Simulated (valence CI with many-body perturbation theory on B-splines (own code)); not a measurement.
**Hyperfine factors and g values of Fm49+**

Computed by relativistic CI+MBPT: five valence electrons over a frozen Dirac-Fock core [Kr] 4d10, a basis of 7 s, 7 p, 7 d, 7 f, 4 g, 2 h functions for each j, with the one-electron correlation potential Σ1, the two-electron term Σ2, the three-electron term Σ3, Breit, model QED; selected CI, second order for the rest (own B-spline code, finite nucleus).

The last digits are not significant, and no measured levels were compared; by estimate large intervals hold to a few tenths of a per cent, small ones and those within an open d or f shell to about a per cent. Among the levels kept, up to 520 cm⁻¹ of a level comes from second order outside the variational space, and about a tenth of that is noise between levels of different J, which matters for small intervals. Only levels of the ground parity were solved; by the run's estimate the other parity begins above the list, which can be wrong where configurations are misplaced.

A/g_I is the dipole constant over the nuclear g factor μ/I (μ in nuclear magnetons, uniformly magnetised nucleus), B/Q the quadrupole constant per barn. Both hold the static response of the core; the bare values leave it out. Large factors of s and p1/2 electrons are usually good to 5 to 10 %; those of open d and f shells near neutrality can be off by tens of per cent, and small factors of p3/2, d and f electrons come from cancelling terms and can be off by a factor of two or in sign, in half-filled shells by more. B is blank for J = 1/2, where it vanishes, and for nearly pure S terms. Energies count from the lowest level.

Levels are named by their leading jj configuration (3d3/2^4 stands for four electrons in 3d with j = 3/2), which in mixed levels can hold well under half, so a name can repeat and another be missing. Letters in brackets count levels of one name in rising energy.

```csv
Level,E (cm⁻¹),g,A/g_I (MHz),A/g_I bare,B/Q (MHz/b),B/Q bare
(4f5/2^5) J=5/2,0,0.746,18500,17800,-18400,-16800
(4f5/2^4 4f7/2) J=7/2 [a],146780,0.970,12600,12700,-15300,-14000
(4f5/2^4 4f7/2) J=5/2 [a],159130,0.908,14900,14900,-10900,-9770
(4f5/2^4 4f7/2) J=3/2 [a],166590,0.838,17700,17600,-5390,-4760
(4f5/2^4 4f7/2) J=1/2,182490,-0.079,41500,37800,,
(4f5/2^4 4f7/2) J=15/2,191200,0.990,13100,13400,4350,3520
(4f5/2^4 4f7/2) J=9/2 [a],196000,1.003,12400,12800,-7480,-6930
(4f5/2^4 4f7/2) J=11/2 [a],209100,1.001,12800,13200,-1550,-1570
(4f5/2^4 4f7/2) J=13/2,214740,0.992,13000,13400,-1470,-1600
(4f5/2^4 4f7/2) J=7/2 [b],225880,1.076,10800,11400,922,782
(4f5/2^4 4f7/2) J=9/2 [b],248870,1.084,10900,11700,12500,11200
(4f5/2^4 4f7/2) J=5/2 [b],266770,1.258,6520,7950,2340,2000
(4f5/2^4 4f7/2) J=11/2 [b],276480,1.112,10600,11500,23400,21000
(4f5/2^4 4f7/2) J=3/2 [b],288080,1.511,-890,1400,10100,9020
(4f5/2^3 4f7/2^2) J=9/2 [a],326740,1.022,10900,11100,-11700,-10700
(4f5/2^3 4f7/2^2) J=5/2 [a],333910,0.909,15200,15200,-12600,-11400
(4f5/2^3 4f7/2^2) J=15/2 [a],342430,1.058,11300,11900,-3060,-3090
(4f5/2^3 4f7/2^2) J=3/2 [a],345300,0.755,18500,17900,239,140
(4f5/2^3 4f7/2^2) J=11/2 [a],345980,1.039,11100,11500,-8440,-7740
(4f5/2^3 4f7/2^2) J=7/2 [a],349440,1.037,10200,10500,340,314
(4f5/2^3 4f7/2^2) J=1/2,350800,0.209,38400,36400,,
(4f5/2^3 4f7/2^2) J=13/2 [a],352520,1.048,11300,11800,-6380,-5950
(4f5/2^3 4f7/2^2) J=17/2 [a],359210,1.016,12000,12400,11700,10400
(4f5/2^3 4f7/2^2) J=7/2 [b],369550,1.181,8710,9860,15600,14000
(4f5/2^3 4f7/2^2) J=5/2 [b],373720,1.139,7620,8290,1900,1780
(4f5/2^3 4f7/2^2) J=7/2 [c],376510,1.093,11000,11800,5510,4920
(4f5/2^3 4f7/2^2) J=9/2 [b],379550,1.077,10200,10700,10400,9330
(4f5/2^3 4f7/2^2) J=15/2 [b],385480,1.002,12400,12700,2080,1850
(4f5/2^3 4f7/2^2) J=19/2,388230,1.027,12000,12400,17700,15800
(4f5/2^3 4f7/2^2) J=9/2 [c],388330,1.033,11700,12100,-1010,-960
(4f5/2^3 4f7/2^2) J=21/2,390050,1.030,12000,12500,23600,21100
(4f5/2^3 4f7/2^2) J=3/2 [b],390230,1.554,-5580,-3640,7950,7140
(4f5/2^3 4f7/2^2) J=11/2 [b],395170,1.023,12300,12700,-1460,-1390
(4f5/2^3 4f7/2^2) J=17/2 [b],395370,0.998,12800,13200,-297,-260
(4f5/2^3 4f7/2^2) J=13/2 [b],396960,0.999,13000,13400,-1340,-1210
(4f5/2^3 4f7/2^2) J=13/2 [c],401330,1.017,12000,12400,1300,1150
(4f5/2^3 4f7/2^2) J=11/2 [c],410200,1.107,9520,10200,21100,18900
(4f5/2^3 4f7/2^2) J=9/2 [d],410440,1.054,11600,12200,1820,1600
(4f5/2^3 4f7/2^2) J=5/2 [c],412220,0.844,17100,16900,8530,7650
(4f5/2^3 4f7/2^2) J=15/2 [c],425340,1.067,10900,11500,7330,6340
```

Timing: the calculation behind this took 12 min on one thread of Intel Xeon Platinum 8259CL (Skylake/Cascade Lake). The host was shared with other jobs, which can slow a run.
